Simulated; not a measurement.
```yaml
crystal:
  periodic: [false, false, false]
  atoms:
    - {symbol: O, position_ang: [-2.066573, 2.878412, -0.285290]}
    - {symbol: C, position_ang: [-1.199368, 1.976863, -0.192539]}
    - {symbol: C, position_ang: [0.261963, 2.297317, -0.192992]}
    - {symbol: O, position_ang: [0.672315, 3.478834, -0.288218]}
    - {symbol: C, position_ang: [1.208904, 1.162574, -0.078168]}
    - {symbol: C, position_ang: [2.594611, 1.466476, -0.078741]}
    - {symbol: C, position_ang: [3.562254, 0.471933, 0.025168]}
    - {symbol: C, position_ang: [3.159294, -0.881235, 0.134550]}
    - {symbol: C, position_ang: [1.800088, -1.201710, 0.136993]}
    - {symbol: C, position_ang: [0.793842, -0.207703, 0.032497]}
    - {symbol: C, position_ang: [-0.634067, -0.520815, 0.033088]}
    - {symbol: C, position_ang: [-1.131955, -1.844716, 0.137469]}
    - {symbol: C, position_ang: [-2.500551, -2.122378, 0.136325]}
    - {symbol: C, position_ang: [-3.432854, -1.061958, 0.028027]}
    - {symbol: C, position_ang: [-2.970250, 0.246273, -0.075778]}
    - {symbol: C, position_ang: [-1.584524, 0.550093, -0.076322]}
    - {symbol: H, position_ang: [2.848634, 2.534884, -0.166250]}
    - {symbol: H, position_ang: [4.634031, 0.731909, 0.022693]}
    - {symbol: H, position_ang: [3.911638, -1.682429, 0.217864]}
    - {symbol: H, position_ang: [1.508732, -2.259889, 0.223299]}
    - {symbol: H, position_ang: [-0.424461, -2.683962, 0.222298]}
    - {symbol: H, position_ang: [-2.848533, -3.164913, 0.219403]}
    - {symbol: H, position_ang: [-4.515076, -1.274303, 0.026569]}
    - {symbol: H, position_ang: [-3.648112, 1.110423, -0.161958]}
basis:
  gaussian: {orbitals: def2-TZVP, initial_orbitals: start.molden}
total_charge: -1
magnetization: {spin_polarized: true, initial_magnetization: 1}
hamiltonian: {xc: pbe0, dispersion: d4}
scf: {omitted_lower_state_checks: [starts]}
output: {orbitals: {seedname: orbitals}}
```

The file start.molden holds the orbitals of an earlier run on this structure, at another level or in another basis.

```sh
$ dft run in.yaml --threads 4 --pin off --events-out ev --progress --plain --max-ram 6963MiB
```

Problem. Does this run fit into the memory that it is given?

Solution. No. It has 544 basis functions, and the program plans for 9 GiB where 7 GiB are given.

The PBE0-D4/def2-TZVP single point behind this (24 atoms in its input) lasted 16 s of wall time on 4 threads of Arm Neoverse V2. The host was shared with other jobs. The program was a development build.
